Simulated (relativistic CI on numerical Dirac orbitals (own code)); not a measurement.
**Forbidden lines of Th⁴¹⁺**

These numbers are calculated, not measured: Dirac-Coulomb-Breit CI, orbitals from a KLI potential per configuration, model QED, unscaled Slater integrals (own radial code, finite nucleus).

Configuration list (outside the closed core [Ar] 3d10): 4s2 4p6 4d10 4f3, 4s2 4p6 4d9 4f4, 4s2 4p6 4d10 4f2 5s, 4s2 4p5 4d10 4f4, 4s2 4p6 4d10 4f2 5p, 4s2 4p6 4d10 4f 5s2, 4s 4p6 4d10 4f4, 4s2 4p6 4d10 4f 5s 5p, 4s2 4p6 4d10 4f2 5d, 4s2 4p6 4d9 4f3 5s, 4s2 4p6 4d9 4f2 5s2, 4s2 4p6 4d10 4f2 6s, 4s 4p6 4d10 4f2 5s2. Levels of other configurations are missing.

```csv
λ vac (nm),Lower,Upper,Type,A (s⁻¹),gf,Branching (%)
50.053,4s2 4p6 4d10 4f3 4I°_9/2 [1],4s2 4p6 4d10 4f3 2H°_9/2 [16],M1,5.99e+02,2.25e-07,16.3
53.136,4s2 4p6 4d10 4f3 4I°_9/2 [1],4s2 4p6 4d10 4f3 2H°_11/2 [13],M1,8.12e+02,4.12e-07,30.0
53.927,4s2 4p6 4d10 4f3 4I°_11/2 [3],4s2 4p6 4d10 4f3 2H°_9/2 [24],M1,1.62e+03,7.08e-07,6.8
59.867,4s2 4p6 4d10 4f3 4I°_9/2 [1],4s2 4p6 4d10 4f3 4G°_7/2 [11],M1,6.29e+02,2.70e-07,5.1
65.079,4s2 4p6 4d10 4f3 4I°_11/2 [3],4s2 4p6 4d10 4f3 2H°_11/2 [21],M1,4.09e+03,3.12e-06,23.3
69.216,4s2 4p6 4d10 4f3 4I°_11/2 [3],4s2 4p6 4d10 4f3 2H°_9/2 [18],M1,4.01e+03,2.88e-06,12.9
69.885,4s2 4p6 4d10 4f3 4I°_9/2 [1],4s2 4p6 4d10 4f3 2G°_7/2 [9],M1,3.25e+03,1.91e-06,94.6
75.791,4s2 4p6 4d10 4f3 4F°_3/2 [2],4s2 4p6 4d10 4f3 4D°_5/2 [15],M1,6.75e+03,3.49e-06,47.4
77.051,4s2 4p6 4d10 4f3 2G°_7/2 [9],4s2 4p6 4d10 4f3 2H°_9/2 [24],M1,7.94e+02,7.07e-07,3.3
77.134,4s2 4p6 4d10 4f3 4F°_3/2 [2],4s2 4p6 4d10 4f3 4D°_1/2 [12],M1,1.12e+04,1.99e-06,95.1
79.789,4s2 4p6 4d10 4f3 4F°_5/2 [7],4s2 4p6 4d10 4f3 2D°_5/2 [23],M1,2.44e+03,1.40e-06,12.5
81.135,4s2 4p6 4d10 4f3 4S°_3/2 [8],4s2 4p6 4d10 4f3 2D°_5/2 [23],M1,6.03e+03,3.57e-06,30.8
81.569,4s2 4p6 4d10 4f3 2G°_7/2 [9],4s2 4p6 4d10 4f3 2D°_5/2 [23],M1,6.78e+03,4.06e-06,34.6
82.524,4s2 4p6 4d10 4f3 2G°_9/2 [5],4s2 4p6 4d10 4f3 2H°_11/2 [21],M1,1.09e+04,1.34e-05,62.1
83.387,4s2 4p6 4d10 4f3 4I°_9/2 [1],4s2 4p6 4d10 4f3 2G°_9/2 [5],M1,1.50e+04,1.56e-05,98.3
84.972,4s2 4p6 4d10 4f3 4I°_11/2 [3],4s2 4p6 4d10 4f3 2K°_13/2 [17],M1,3.25e+04,4.92e-05,91.4
89.292,4s2 4p6 4d10 4f3 2G°_9/2 [5],4s2 4p6 4d10 4f3 2H°_9/2 [18],M1,1.90e+04,2.27e-05,61.2
91.120,4s2 4p6 4d10 4f3 4F°_5/2 [7],4s2 4p6 4d10 4f3 2D°_3/2 [22],M1,3.51e+03,1.75e-06,12.6
92.639,4s2 4p6 4d10 4f3 4I°_13/2 [6],4s2 4p6 4d10 4f3 2H°_11/2 [21],M1,1.90e+03,2.94e-06,10.8
92.879,4s2 4p6 4d10 4f3 4S°_3/2 [8],4s2 4p6 4d10 4f3 2D°_3/2 [22],M1,2.25e+04,1.16e-05,80.6
94.483,4s2 4p6 4d10 4f3 4G°_7/2 [11],4s2 4p6 4d10 4f3 2H°_9/2 [24],M1,1.63e+04,2.17e-05,68.1
96.770,4s2 4p6 4d10 4f3 4I°_13/2 [6],4s2 4p6 4d10 4f3 4I°_15/2 [19],M1,1.01e+04,2.26e-05,59.4
99.247,4s2 4p6 4d10 4f3 4I°_11/2 [3],4s2 4p6 4d10 4f3 2H°_11/2 [13],M1,6.66e+02,1.18e-06,24.7
101.37,4s2 4p6 4d10 4f3 4G°_7/2 [11],4s2 4p6 4d10 4f3 2D°_5/2 [23],M1,2.14e+03,1.98e-06,10.9
102.47,4s2 4p6 4d10 4f3 4F°_5/2 [7],4s2 4p6 4d10 4f3 4F°_7/2 [20],M1,1.89e+04,2.37e-05,70.4
103.03,4s2 4p6 4d10 4f3 4G°_5/2 [4],4s2 4p6 4d10 4f3 4D°_5/2 [15],M1,7.02e+03,6.70e-06,49.3
104.11,4s2 4p6 4d10 4f3 4G°_5/2 [4],4s2 4p6 4d10 4f3 4D°_3/2 [14],M1,4.39e+03,2.85e-06,71.4
105.43,4s2 4p6 4d10 4f3 2G°_7/2 [9],4s2 4p6 4d10 4f3 4F°_7/2 [20],M1,6.55e+03,8.73e-06,24.5
112.58,4s2 4p6 4d10 4f3 2G°_7/2 [9],4s2 4p6 4d10 4f3 2H°_9/2 [18],M1,6.69e+03,1.27e-05,21.6
114.36,4s2 4p6 4d10 4f3 4I°_9/2 [1],4s2 4p6 4d10 4f3 4I°_11/2 [3],M1,2.12e+04,5.00e-05,100.0
116.52,4s2 4p6 4d10 4f3 4D°_5/2 [15],4s2 4p6 4d10 4f3 4D°_7/2 [25],M1,6.76e+03,1.10e-05,68.2
118.89,4s2 4p6 4d10 4f3 4F°_3/2 [2],4s2 4p6 4d10 4f3 4S°_3/2 [8],M1,9.23e+03,7.83e-06,96.7
121.90,4s2 4p6 4d10 4f3 4F°_3/2 [2],4s2 4p6 4d10 4f3 4F°_5/2 [7],M1,9.74e+03,1.30e-05,94.5
125.21,4s2 4p6 4d10 4f3 2G°_9/2 [5],4s2 4p6 4d10 4f3 2H°_9/2 [16],M1,2.06e+03,4.84e-06,56.1
130.85,4s2 4p6 4d10 4f3 4D°_3/2 [14],4s2 4p6 4d10 4f3 2D°_5/2 [23],M1,1.85e+03,2.84e-06,9.4
133.65,4s2 4p6 4d10 4f3 2K°_15/2 [10],4s2 4p6 4d10 4f3 4I°_15/2 [19],M1,6.66e+03,2.85e-05,39.3
135.45,4s2 4p6 4d10 4f3 4G°_5/2 [4],4s2 4p6 4d10 4f3 4G°_7/2 [11],M1,1.17e+04,2.58e-05,94.2
136.82,4s2 4p6 4d10 4f3 2H°_9/2 [16],4s2 4p6 4d10 4f3 2H°_9/2 [24],M1,4.98e+03,1.40e-05,20.9
138.94,4s2 4p6 4d10 4f3 4I°_13/2 [6],4s2 4p6 4d10 4f3 2K°_13/2 [17],M1,3.05e+03,1.24e-05,8.6
141.03,4s2 4p6 4d10 4f3 4G°_7/2 [11],4s2 4p6 4d10 4f3 4F°_7/2 [20],M1,8.56e+02,2.04e-06,3.2
146.47,4s2 4p6 4d10 4f3 2G°_9/2 [5],4s2 4p6 4d10 4f3 2H°_11/2 [13],M1,9.37e+02,3.62e-06,34.7
154.14,4s2 4p6 4d10 4f3 4G°_7/2 [11],4s2 4p6 4d10 4f3 2H°_9/2 [18],M1,9.83e+02,3.50e-06,3.2
218.75,4s2 4p6 4d10 4f3 4I°_11/2 [3],4s2 4p6 4d10 4f3 4I°_13/2 [6],M1,2.25e+03,2.26e-05,100.0
305.33,4s2 4p6 4d10 4f3 4G°_7/2 [11],4s2 4p6 4d10 4f3 2H°_9/2 [16],M1,6.12e+02,8.55e-06,16.7
350.72,4s2 4p6 4d10 4f3 4I°_13/2 [6],4s2 4p6 4d10 4f3 2K°_15/2 [10],M1,2.99e+02,8.81e-06,100.0
```

Terms are leading LS components. Brackets give the number of a level in order of energy, since labels repeat. The list gives strong lines, with weight on those to low levels, among the lowest 200 of 2977 levels, so that lines to higher ones, which can be the strongest, are missing. Levels whose partners in the same complex of configurations lie outside the list can be far off, and so can their lines. Rates are taken at the computed energies, electric ones in the length gauge.

At this charge energies of transitions that change n are usually good to better than 1 %, and those within a shell (Δn = 0) to a few per cent.

LS names give the leading component of a level, which can be under half, so a name can repeat, a term be missing and a line seem to break the LS rules.

The calculation behind this took 2.8 s (wall time) on one thread (processor not recorded).
